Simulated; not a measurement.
## Cost against result

Saddle point of C$_{2}$H$_{8}$OSi, closed shell (C₂H₈OSi (CC[SiH2]O) → SiH₂O ([O][SiH2]) + C₂H₆ (CC); bonds formed: C2–H5; bonds broken: Si1–C2, O4–H5), PBE0-D4/def2-TZVP structure:

```csv
atom,x (Å),y (Å),z (Å)
Si1,-1.2966,0.1042,1.0147
C2,0.5978,-0.2460,0.1859
C3,0.7918,0.0282,-1.2968
O4,-0.9774,1.6118,1.3137
H5,0.1011,0.8815,0.7224
H6,-1.4090,-0.9013,2.1058
H7,-2.1380,-0.3391,-0.1321
H8,1.5215,-0.1601,0.7676
H9,0.2919,-1.2931,0.3626
H10,-0.1467,-0.0844,-1.8443
H11,1.5220,-0.6504,-1.7417
H12,1.1418,1.0489,-1.4579
```

Barriers are electronic and count from the start structure reached by relaxing down the imaginary mode.

Program: an electronic-structure code. Basis: as named in each row. Cores are frozen in the correlated methods. B3LYP uses VWN-RPA correlation. Extrapolation: Hartree–Fock as exp(−7.88 √X), correlation as X^−2.97.

Times are rough, for one single point on 4 threads of a shared host (Intel Xeon Platinum 8175M).

The estimate by CCSD(T) at an estimated basis limit (MP2 extrapolated from triple and quadruple zeta, plus CCSD(T) − MP2 in triple zeta) is 68.65 kcal/mol.

```json
{"method": "HF", "basis": "STO-3G", "time (s)": "under 1", "barrier (kcal/mol)": "162.69", "method less estimate": "94.03"}
{"method": "PBE-D4", "basis": "STO-3G", "time (s)": "under 1", "barrier (kcal/mol)": "107.58", "method less estimate": "38.93"}
{"method": "SPW92", "basis": "def2-SVP", "time (s)": "under 1", "barrier (kcal/mol)": "59.28", "method less estimate": "-9.38"}
{"method": "B3LYP-D4", "basis": "6-31G", "time (s)": "1", "barrier (kcal/mol)": "85.07", "method less estimate": "16.42"}
{"method": "PBE-D4", "basis": "def2-SVP", "time (s)": "1", "barrier (kcal/mol)": "62.03", "method less estimate": "-6.62"}
{"method": "PBE0-D4", "basis": "def2-SVP", "time (s)": "1", "barrier (kcal/mol)": "68.81", "method less estimate": "0.15"}
{"method": "SPW92", "basis": "def2-TZVPP", "time (s)": "2", "barrier (kcal/mol)": "57.11", "method less estimate": "-11.54"}
{"method": "PBE-D4", "basis": "def2-TZVPP", "time (s)": "2", "barrier (kcal/mol)": "59.89", "method less estimate": "-8.77"}
{"method": "BLYP-D4", "basis": "def2-TZVPP", "time (s)": "3", "barrier (kcal/mol)": "62.68", "method less estimate": "-5.97"}
{"method": "PBE0-D4", "basis": "def2-TZVPP", "time (s)": "4", "barrier (kcal/mol)": "65.99", "method less estimate": "-2.66"}
{"method": "BHLYP-D4", "basis": "def2-TZVPP", "time (s)": "4", "barrier (kcal/mol)": "74.31", "method less estimate": "5.65"}
{"method": "wB97M-V", "basis": "def2-SVP", "time (s)": "4", "barrier (kcal/mol)": "71.12", "method less estimate": "2.46"}
{"method": "B3LYP-D4", "basis": "def2-TZVPP", "time (s)": "4", "barrier (kcal/mol)": "67.43", "method less estimate": "-1.22"}
{"method": "CAM-B3LYP-D4", "basis": "def2-TZVPP", "time (s)": "5", "barrier (kcal/mol)": "69.35", "method less estimate": "0.70"}
{"method": "r2SCAN-D4", "basis": "def2-TZVPP", "time (s)": "5", "barrier (kcal/mol)": "63.80", "method less estimate": "-4.85"}
{"method": "CCSD(T)", "basis": "def2-SVP", "time (s)": "6", "barrier (kcal/mol)": "74.01", "method less estimate": "5.35"}
{"method": "r2SCAN0-D4", "basis": "def2-TZVPP", "time (s)": "6", "barrier (kcal/mol)": "68.19", "method less estimate": "-0.46"}
{"method": "RPA on PBE", "basis": "def2-TZVPP", "time (s)": "7", "barrier (kcal/mol)": "68.16", "method less estimate": "-0.49"}
{"method": "B2PLYP", "basis": "def2-TZVPP", "time (s)": "8", "barrier (kcal/mol)": "67.67", "method less estimate": "-0.98"}
{"method": "PBE-QIDH", "basis": "def2-TZVPP", "time (s)": "8", "barrier (kcal/mol)": "68.79", "method less estimate": "0.14"}
{"method": "B97M-V", "basis": "def2-TZVPP", "time (s)": "9", "barrier (kcal/mol)": "66.96", "method less estimate": "-1.69"}
{"method": "wB97X-V", "basis": "def2-TZVPP", "time (s)": "9", "barrier (kcal/mol)": "69.23", "method less estimate": "0.57"}
{"method": "wB97M-V", "basis": "def2-TZVPP", "time (s)": "10", "barrier (kcal/mol)": "68.34", "method less estimate": "-0.31"}
{"method": "MP2", "basis": "def2-QZVPP", "time (s)": "34", "barrier (kcal/mol)": "66.31", "method less estimate": "-2.34"}
{"method": "CCSD(T)", "basis": "def2-TZVPP", "time (s)": "110", "barrier (kcal/mol)": "69.30", "method less estimate": "0.65"}
```

All methods are single points on the PBE0-D4 structures.

T1 diagnostic: at most 0.018.

Labels in which every atom is bracketed show which atoms are joined, not bond orders.
